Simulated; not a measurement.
All-electron atom: C+ in [He] 2s2 2p1.

Method: Dirac Kohn-Sham, PBE, spin-unpolarised, spherical densities, point nucleus; open shells fill j = l - 1/2 first; computed with a radial shooting solver on a logarithmic mesh with Libxc functionals.

Energy parts (hartree):
total: -37.36595
kinetic: 37.29088
electron-nucleus: -84.87634
Hartree: 14.97986
exchange-correlation: -4.76035

Orbitals (lengths in bohr, moments of r in powers of bohr; r(90%) holds 90 % of the orbital's charge):
| orbital | occ. | eigenvalue (hartree) | <r> | <1/r> | r(90%) |
|---|---|---|---|---|---|
| 1s1/2 | 2 | -10.59783 | 0.2705 | 5.649 | 0.486 |
| 2s1/2 | 2 | -0.94651 | 1.463 | 0.9853 | 2.30 |
| 2p1/2 | 1 | -0.62511 | 1.504 | 0.8770 | 2.52 |
| 2p3/2 | 0 | -0.62468 | 1.505 | 0.8763 | 2.52 |

The highest occupied level is 2p1/2 at -17.010 eV. Summed over all electrons, <r^2> = 8.137 bohr^2, which gives a Langevin (diamagnetic) susceptibility term of -6.44 x 10^-6 cm^3/mol.

Cost: the run behind this needed 0.04 s of wall time on one thread (processor not recorded).
